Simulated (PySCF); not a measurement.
The scaffold SiH2Cl-X carries different groups X. Isolated molecules, 0 K electronic values unless said otherwise. One relaxed conformer stands for each flexible species; it need not be the lowest. Strings in code marks are SMILES.

The dipole moment from two functionals at the same geometries (PBE0-D4/def2-TZVP), both in PySCF: PBE-D3(BJ)/def2-TZVP and B3LYP-D3(BJ)/def2-TZVP. B3LYP has the VWN-RPA correlation part, as in Gaussian. 

```csv
species,B3LYP-D3(BJ)/def2-TZVP (D)
X = iodo,0.98
X = cyano,3.09
X = germyl (`Cl[SiH2][GeH3]`),1.23
X = isocyano (`[C-]#[N+][SiH2]Cl`),2.67
```

Task: What does PBE-D3(BJ)/def2-TZVP give for each?

Result: 
- X = iodo: 0.88
- X = cyano: 2.99
- X = germyl (`Cl[SiH2][GeH3]`): 1.16
- X = isocyano (`[C-]#[N+][SiH2]Cl`): 2.75
Over these rows, drawn at random from the members with no instability flagged (it was tested for open shells, ions and some series alone), PBE minus B3LYP-D3(BJ): mean -0.05 D, from -0.10 D to +0.09 D.
